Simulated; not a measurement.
Program: an electronic-structure code. Geometries: PBE0-D4/def2-TZVP. ΔE: electronic, gas phase. CCSD(T)/CBS adds triple-zeta CCSD(T) − MP2 to the extrapolated MP2 energy (def2 sets, frozen cores). DFT in def2-TZVPP. For Br, Mg outer-core shells are correlated without core-valence functions, which leaves a few kJ/mol of doubt a bond. Scalar relativity is left out up to krypton. Each species was taken in one conformer, which may not be the lowest.

Consider the redistribution: `C[Si](N)(F)Cl` + `C[CH2][Mg][Br]` → `C[Si](F)(Cl)Br` + `C[CH2][Mg][NH2]`.

CCSD(T)/CBS gives +132.0 kJ/mol.

(1) Another level gave +138.1 kJ/mol. Which?
A. HF/def2-TZVPP
B. PBE0/def2-TZVPP
C. revPBE-D4/def2-TZVPP
D. BHLYP-D4/def2-TZVPP

(2) What do rigid-rotor, harmonic-oscillator terms from PBE0-D4/def2-TZVP frequencies (298.15 K, 1 bar) make of the CCSD(T)/CBS value? (Estimate.)

Largest T1 diagnostic among the species: 0.010.

## Answers

(1) B. PBE0 138.1, revPBE-D4 123.8, BHLYP-D4 146.7, HF/def2-TZVPP 166.8 kJ/mol.

(2) The calculation gave: ΔZPE = -5.7 kJ/mol, ΔH = +128.1 kJ/mol, ΔS = 19 J/(mol·K), ΔG = +122.5 kJ/mol. Modes under 50 cm⁻¹ make the entropy rough.

From r2SCAN to r2SCAN0 (25 % exact exchange), in def2-TZVPP and without D4, ΔE moves by +7.2 kJ/mol. At CCSD(T), def2-SVP lies +11.0 kJ/mol from the extrapolated value and def2-TZVPP +3.1 kJ/mol. The D4 term adds −3.2 kJ/mol with B3LYP and −1.6 kJ/mol with PBE0; it sums over pairs of atoms, weighted by their polarisabilities, and B3LYP, whose exchange is more repulsive, gets the larger term.

B3LYP here is the variant with VWN-RPA as its local correlation; programs differ in this.

CCSD(T)/CBS has its own doubt, a few kJ/mol and more with outer-core shells, so smaller differences from it don't rank the levels.

Wall-clock times of runs on species here (8 to 11 atoms): revPBE-D4/def2-TZVPP single point (4 runs), 1.4 to 3.1 s each; PBE0-D4/def2-TZVPP single point (4 runs), 1.9 to 4.6 s each; PBE0-D4/def2-TZVP relaxation (4 runs), 12 to 48 s each; PBE0-D4/def2-TZVP vibrational analysis (4 runs), 91 s to 3.4 min each. They ran on 4 threads of Arm Neoverse V2 or Intel Xeon Platinum 8175M (where recorded). Some hosts were shared, so the times are rough. The program was a development build.
